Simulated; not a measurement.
**Molecular dynamics of CH$_{9}$AlOSi**

Input file:

```yaml
crystal:
  periodic: [false, false, false]
  atoms:
    - { symbol: Al, position_ang: [-0.858907, 0.079982, -0.211735] }
    - { symbol: Si, position_ang: [1.320738, 0.095703, 1.433572] }
    - { symbol: C, position_ang: [-0.13747, -0.462845, -1.937583] }
    - { symbol: O, position_ang: [-1.859482, 1.383003, 0.155264] }
    - { symbol: H, position_ang: [-0.319237, -0.877002, 1.152654] }
    - { symbol: H, position_ang: [-1.239618, -1.330794, 0.774876] }
    - { symbol: H, position_ang: [1.823602, 1.423291, 0.927827] }
    - { symbol: H, position_ang: [1.235474, 0.21192, 2.927725] }
    - { symbol: H, position_ang: [2.370248, -0.925, 1.099097] }
    - { symbol: H, position_ang: [-0.947247, -0.659983, -2.646421] }
    - { symbol: H, position_ang: [0.494214, 0.325332, -2.357611] }
    - { symbol: H, position_ang: [0.463815, -1.371746, -1.845565] }
    - { symbol: H, position_ang: [-2.346131, 2.108139, 0.527902] }
magnetization:
  spin_polarized: true
basis:
  gaussian: { orbitals: "6-31G" }
hamiltonian:
  xc: cam_b3lyp
md:
  timestep: 0.5
  n_steps: 85
  ensemble: nve
  temperature: 100.0
  initial_velocities: maxwell_boltzmann
  seed: 11204
```

Run as:

```bash
$ dft run input.yaml --threads 2 --pin off --max-ram 3072MiB --backend cpu --events-out ev --progress --plain --runs-dir out
```

It starts at the highest image of a converged band. Of that band: Neighbouring images differ by up to 1.6 eV, so the band resolves the path poorly. A vibrational analysis at the climbing image gives one clearly imaginary mode, 1411i cm⁻¹: a first-order saddle point.

Output, in part (one step line in 2, the closing report, with atoms numbered from 0):

```
md step     0: t =     0.00 fs  T =   100.0 K  F+E_penalty+E_count = -17699.84120760 eV  E_kin = 0.142186 eV  conserved = -17699.69902160 eV  (28 SCF iters)
md step     2: t =     1.00 fs  T =    86.7 K  F+E_penalty+E_count = -17699.82204120 eV  E_kin = 0.123342 eV  conserved = -17699.69869894 eV  (28 SCF iters)
md step     4: t =     2.00 fs  T =    61.9 K  F+E_penalty+E_count = -17699.78601959 eV  E_kin = 0.088068 eV  conserved = -17699.69795144 eV  (28 SCF iters)
md step     6: t =     3.00 fs  T =    54.2 K  F+E_penalty+E_count = -17699.77490714 eV  E_kin = 0.077004 eV  conserved = -17699.69790328 eV  (28 SCF iters)
md step     8: t =     4.00 fs  T =    65.7 K  F+E_penalty+E_count = -17699.79198394 eV  E_kin = 0.093461 eV  conserved = -17699.69852330 eV  (29 SCF iters)
md step    10: t =     5.00 fs  T =    73.4 K  F+E_penalty+E_count = -17699.80305366 eV  E_kin = 0.104296 eV  conserved = -17699.69875791 eV  (28 SCF iters)
md step    12: t =     6.00 fs  T =    66.1 K  F+E_penalty+E_count = -17699.79246769 eV  E_kin = 0.094054 eV  conserved = -17699.69841338 eV  (28 SCF iters)
md step    14: t =     7.00 fs  T =    56.5 K  F+E_penalty+E_count = -17699.77830087 eV  E_kin = 0.080316 eV  conserved = -17699.69798523 eV  (28 SCF iters)
md step    16: t =     8.00 fs  T =    61.7 K  F+E_penalty+E_count = -17699.78559386 eV  E_kin = 0.087732 eV  conserved = -17699.69786231 eV  (28 SCF iters)
md step    18: t =     9.00 fs  T =    87.0 K  F+E_penalty+E_count = -17699.82183201 eV  E_kin = 0.123701 eV  conserved = -17699.69813147 eV  (28 SCF iters)
md step    20: t =    10.00 fs  T =   121.4 K  F+E_penalty+E_count = -17699.87115939 eV  E_kin = 0.172574 eV  conserved = -17699.69858510 eV  (31 SCF iters)
md step    22: t =    11.00 fs  T =   147.3 K  F+E_penalty+E_count = -17699.90826218 eV  E_kin = 0.209501 eV  conserved = -17699.69876076 eV  (33 SCF iters)
md step    24: t =    12.00 fs  T =   160.5 K  F+E_penalty+E_count = -17699.92661896 eV  E_kin = 0.228251 eV  conserved = -17699.69836815 eV  (33 SCF iters)
md step    26: t =    13.00 fs  T =   178.8 K  F+E_penalty+E_count = -17699.95224647 eV  E_kin = 0.254187 eV  conserved = -17699.69805953 eV  (33 SCF iters)
md step    28: t =    14.00 fs  T =   217.5 K  F+E_penalty+E_count = -17700.00759364 eV  E_kin = 0.309213 eV  conserved = -17699.69838092 eV  (32 SCF iters)
md step    30: t =    15.00 fs  T =   272.3 K  F+E_penalty+E_count = -17700.08555188 eV  E_kin = 0.387204 eV  conserved = -17699.69834762 eV  (33 SCF iters)
md step    32: t =    16.00 fs  T =   344.8 K  F+E_penalty+E_count = -17700.18864750 eV  E_kin = 0.490229 eV  conserved = -17699.69841842 eV  (28 SCF iters)
md step    34: t =    17.00 fs  T =   428.5 K  F+E_penalty+E_count = -17700.30822783 eV  E_kin = 0.609206 eV  conserved = -17699.69902195 eV  (33 SCF iters)
md step    36: t =    18.00 fs  T =   502.1 K  F+E_penalty+E_count = -17700.41261801 eV  E_kin = 0.713875 eV  conserved = -17699.69874304 eV  (32 SCF iters)
md step    38: t =    19.00 fs  T =   573.7 K  F+E_penalty+E_count = -17700.51377091 eV  E_kin = 0.815687 eV  conserved = -17699.69808395 eV  (27 SCF iters)
md step    40: t =    20.00 fs  T =   667.1 K  F+E_penalty+E_count = -17700.64669182 eV  E_kin = 0.948558 eV  conserved = -17699.69813392 eV  (27 SCF iters)
md step    42: t =    21.00 fs  T =   778.8 K  F+E_penalty+E_count = -17700.80654680 eV  E_kin = 1.107342 eV  conserved = -17699.69920499 eV  (33 SCF iters)
md step    44: t =    22.00 fs  T =   866.3 K  F+E_penalty+E_count = -17700.93204296 eV  E_kin = 1.231763 eV  conserved = -17699.70027980 eV  (33 SCF iters)
md step    46: t =    23.00 fs  T =   898.6 K  F+E_penalty+E_count = -17700.97654240 eV  E_kin = 1.277749 eV  conserved = -17699.69879327 eV  (33 SCF iters)
md step    48: t =    24.00 fs  T =   936.3 K  F+E_penalty+E_count = -17701.02861856 eV  E_kin = 1.331267 eV  conserved = -17699.69735189 eV  (27 SCF iters)
md step    50: t =    25.00 fs  T =  1023.1 K  F+E_penalty+E_count = -17701.15451413 eV  E_kin = 1.454723 eV  conserved = -17699.69979077 eV  (33 SCF iters)
md step    52: t =    26.00 fs  T =  1079.2 K  F+E_penalty+E_count = -17701.23454203 eV  E_kin = 1.534433 eV  conserved = -17699.70010924 eV  (32 SCF iters)
md step    54: t =    27.00 fs  T =  1082.5 K  F+E_penalty+E_count = -17701.23770862 eV  E_kin = 1.539224 eV  conserved = -17699.69848447 eV  (32 SCF iters)
md step    56: t =    28.00 fs  T =  1090.9 K  F+E_penalty+E_count = -17701.24893657 eV  E_kin = 1.551157 eV  conserved = -17699.69777921 eV  (26 SCF iters)
md step    58: t =    29.00 fs  T =  1132.1 K  F+E_penalty+E_count = -17701.30847391 eV  E_kin = 1.609704 eV  conserved = -17699.69876970 eV  (27 SCF iters)
md step    60: t =    30.00 fs  T =  1169.4 K  F+E_penalty+E_count = -17701.36247438 eV  E_kin = 1.662764 eV  conserved = -17699.69970992 eV  (28 SCF iters)
md step    62: t =    31.00 fs  T =  1177.0 K  F+E_penalty+E_count = -17701.37166307 eV  E_kin = 1.673479 eV  conserved = -17699.69818427 eV  (27 SCF iters)
md step    64: t =    32.00 fs  T =  1202.0 K  F+E_penalty+E_count = -17701.40780651 eV  E_kin = 1.709019 eV  conserved = -17699.69878756 eV  (27 SCF iters)
md step    66: t =    33.00 fs  T =  1225.6 K  F+E_penalty+E_count = -17701.44276007 eV  E_kin = 1.742661 eV  conserved = -17699.70009886 eV  (32 SCF iters)
md step    68: t =    34.00 fs  T =  1205.3 K  F+E_penalty+E_count = -17701.41216676 eV  E_kin = 1.713730 eV  conserved = -17699.69843694 eV  (33 SCF iters)
md step    70: t =    35.00 fs  T =  1194.4 K  F+E_penalty+E_count = -17701.39572584 eV  E_kin = 1.698208 eV  conserved = -17699.69751766 eV  (28 SCF iters)
md step    72: t =    36.00 fs  T =  1228.5 K  F+E_penalty+E_count = -17701.44539040 eV  E_kin = 1.746726 eV  conserved = -17699.69866487 eV  (27 SCF iters)
md step    74: t =    37.00 fs  T =  1262.8 K  F+E_penalty+E_count = -17701.49581578 eV  E_kin = 1.795566 eV  conserved = -17699.70025013 eV  (31 SCF iters)
md step    76: t =    38.00 fs  T =  1241.0 K  F+E_penalty+E_count = -17701.46374650 eV  E_kin = 1.764503 eV  conserved = -17699.69924330 eV  (31 SCF iters)
md step    78: t =    39.00 fs  T =  1206.0 K  F+E_penalty+E_count = -17701.41186791 eV  E_kin = 1.714729 eV  conserved = -17699.69713849 eV  (27 SCF iters)
md step    80: t =    40.00 fs  T =  1225.2 K  F+E_penalty+E_count = -17701.44103657 eV  E_kin = 1.741994 eV  conserved = -17699.69904229 eV  (28 SCF iters)
md step    82: t =    41.00 fs  T =  1241.4 K  F+E_penalty+E_count = -17701.46465410 eV  E_kin = 1.765047 eV  conserved = -17699.69960718 eV  (30 SCF iters)
md step    84: t =    42.00 fs  T =  1224.7 K  F+E_penalty+E_count = -17701.43996892 eV  E_kin = 1.741374 eV  conserved = -17699.69859509 eV  (31 SCF iters)
md step    85: t =    42.50 fs  T =  1215.0 K  F+E_penalty+E_count = -17701.42590690 eV  E_kin = 1.727593 eV  conserved = -17699.69831350 eV  (29 SCF iters)
Total energy: -17701.42606003 eV, -650.5154092484 hartree
Atom 0 at    -0.520570     0.275840    -0.129713 Å, force    -1.094488     0.553437    -1.562841 eV/Å
Atom 1 at     1.297825     0.170273     1.398584 Å, force     0.189100    -0.620861     0.305565 eV/Å
Atom 2 at    -0.351238    -0.520095    -1.981110 Å, force    -0.238034     0.316681     0.413512 eV/Å
Atom 3 at    -1.940392     1.288234     0.033617 Å, force     0.538059    -0.410404     0.168577 eV/Å
Atom 4 at    -2.152244    -3.052366     1.794915 Å, force    -1.026019    -0.425095    -1.339989 eV/Å
Atom 5 at    -2.625828    -3.248357     1.177541 Å, force     1.034861     0.437529     1.336630 eV/Å
Atom 6 at     2.103647     1.385797     1.693037 Å, force     0.103081     0.151298    -0.048584 eV/Å
Atom 7 at     0.757299    -0.353250     2.687766 Å, force     0.045369    -0.004163     0.319493 eV/Å
Atom 8 at     2.176308    -0.944659     0.877816 Å, force     0.098491     0.228586     0.085392 eV/Å
Atom 9 at    -1.298089    -0.868533    -2.432955 Å, force     0.270806     0.222161     0.307546 eV/Å
Atom 10 at     0.038768     0.301401    -2.618827 Å, force    -0.098543    -0.365809     0.157739 eV/Å
Atom 11 at     0.361563    -1.350020    -1.996422 Å, force     0.066176     0.050359    -0.071781 eV/Å
Atom 12 at    -2.412907     1.900203     0.606380 Å, force     0.111140    -0.133717    -0.071259 eV/Å
Dipole moment:    -0.028349     0.076852     0.196219 e Å
```

The run went to its last step. The conserved energy stayed within 0.15 meV per atom of its start (net change 0.054 meV per atom), so the integration is sound. The kinetic energy rose, since the run started high on the potential surface and went downhill. It ends in pieces (CH7AlOSi + H2), so much of that is their flight and rotation, not heat. A run of 0.043 ps of so small a system gives no equilibrium averages. The orbitals were unrestricted but ended closed-shell. Limits of this set-up: no polarisation functions.

Between its relaxed ends the band would form Al1–H6, Si2–H5 and break Al1–Si2, H5–H6. These pairs go: Al1–H6 1.76 → 4.31 Å, Si2–H5 1.93 → 4.74 Å, Al1–Si2 2.73 → 2.38 Å, H5–H6 1.09 → 0.80 Å. In the last frame they stand as before the step (other bonds may differ from the relaxed reactants and products). Also parted: Al1–H5 1.75 → 4.18 Å. It ends as CH7AlOSi + H2. Pairs count as bonded within 1.25 times the sum of covalent radii (0.12 Å more for H–H).

Last frame:

```xyz
13
Properties=species:S:1:pos:R:3
Al -0.521 0.276 -0.130
Si 1.298 0.170 1.399
C -0.351 -0.520 -1.981
O -1.940 1.288 0.034
H -2.152 -3.052 1.795
H -2.626 -3.248 1.177
H 2.104 1.386 1.693
H 0.757 -0.353 2.688
H 2.176 -0.945 0.878
H -1.298 -0.869 -2.433
H 0.039 0.301 -2.619
H 0.362 -1.350 -1.996
H -2.413 1.900 0.606
```

Time of the run: 11 min on 2 threads of Intel(R) Xeon(R) Processor @ 2.50GHz (Skylake/Cascade Lake), with other jobs on the host, peak memory 0.25 GiB.
